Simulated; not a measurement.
Reactions of C2H8BGaO, SMILES `B[CH]([GaH2])CO`.

Gas-phase electronic energies from the program, PBE0-D4/def2-TZVP geometries. CCSD(T)/CBS adds triple-zeta CCSD(T) − MP2 to the extrapolated MP2 energy (def2 sets, frozen cores). This one scheme is used for every species. DFT in def2-TZVPP. B3LYP here is the variant with VWN-RPA as its local correlation; programs differ in this. Elements past krypton have def2 core potentials. For Ga, I, Te outer-core shells are correlated without core-valence functions, which leaves a few kJ/mol of doubt a bond. Scalar relativity is left out up to krypton. One conformer a species, not always the lowest. Close contacts that the SMILES don't draw, and that count in the energies: O···Ga 2.13 Å in `B[CH]([GaH2])CO`; Ga···S 2.53 Å in `S[PH][GaH2]`; Ga···O 2.21 Å in `OC[CH2][GaH2]`.

```json
{"reaction": "`B[CH]([GaH2])CO` + `O[SiH2]O` → `OCO[SiH2]O` + `B[CH2][GaH2]`", "PBE-D4 (kJ/mol)": "56", "B3LYP-D4 (kJ/mol)": "49"}
{"reaction": "`B[CH]([GaH2])CO` + `PS` → `S[PH][GaH2]` + `BCCO`", "PBE-D4 (kJ/mol)": "4", "B3LYP-D4 (kJ/mol)": "10"}
{"reaction": "`B[CH]([GaH2])CO` + `FC[SiH3]` → `B[SiH2]CF` + `OC[CH2][GaH2]`", "PBE-D4 (kJ/mol)": "86", "B3LYP-D4 (kJ/mol)": "86"}
{"reaction": "`B[CH]([GaH2])CO` + `N[SiH2][TeH]` → `B[Te][SiH2]N` + `OC[CH2][GaH2]`", "PBE-D4 (kJ/mol)": "-11", "B3LYP-D4 (kJ/mol)": "-9"}
{"reaction": "`B[CH]([GaH2])CO` + `N=C=N` → `BN=C=N` + `OC[CH2][GaH2]`", "PBE-D4 (kJ/mol)": "-54", "B3LYP-D4 (kJ/mol)": "-63"}
{"reaction": "`B[CH]([GaH2])CO` + HI → `[GaH2][I]` + `BCCO`", "PBE-D4 (kJ/mol)": "-64", "B3LYP-D4 (kJ/mol)": "-74"}
{"reaction": "`B[CH]([GaH2])CO` + `N=C=O` → `BN=C=O` + `OC[CH2][GaH2]`", "PBE-D4 (kJ/mol)": "-45", "B3LYP-D4 (kJ/mol)": "-57"}
{"reaction": "`B[CH]([GaH2])CO` + `C=CCI` → `BC(=C)CI` + `OC[CH2][GaH2]`", "PBE-D4 (kJ/mol)": "45", "B3LYP-D4 (kJ/mol)": "38"}
{"reaction": "`B[CH]([GaH2])CO` + `OBF` → `BOBF` + `OC[CH2][GaH2]`", "PBE-D4 (kJ/mol)": "-38", "B3LYP-D4 (kJ/mol)": "-54"}
{"reaction": "`B[CH]([GaH2])CO` + PH₃ → `[PH2][GaH2]` + `BCCO`", "PBE-D4 (kJ/mol)": "21", "B3LYP-D4 (kJ/mol)": "19"}
```

Q: Give the CCSD(T)/CBS values in the same order. (An estimate is asked.)

A: the program gave: 63, 12, 87, -12, -52, -65, -47, 39, -51, 29 kJ/mol.

Largest T1 diagnostic: 0.018, for `N=C=O`.

Wall-clock times of runs on species here (2 to 13 atoms): PBE-D4/def2-TZVPP single point (24 runs), 0.4 to 4 s each on 2 to 4 threads, plus one NVIDIA H100 GPU for one of the runs; B3LYP-D4/def2-TZVPP single point (24 runs), 0.4 to 4.7 s each on 2 to 4 threads, plus one NVIDIA H100 GPU for one of the runs; PBE0-D4/def2-TZVP relaxation (24 runs), 2 to 77 s each on 2 to 4 threads, plus one NVIDIA H100 GPU for 2 of the runs; PBE0-D4/def2-TZVP vibrational analysis (20 runs), 3.6 s to 2.3 min each on 2 to 4 threads. They ran on various AMD EPYC, Arm Neoverse and Intel Xeon processors (where recorded). Some hosts and some GPUs were shared, and the program was a development build.
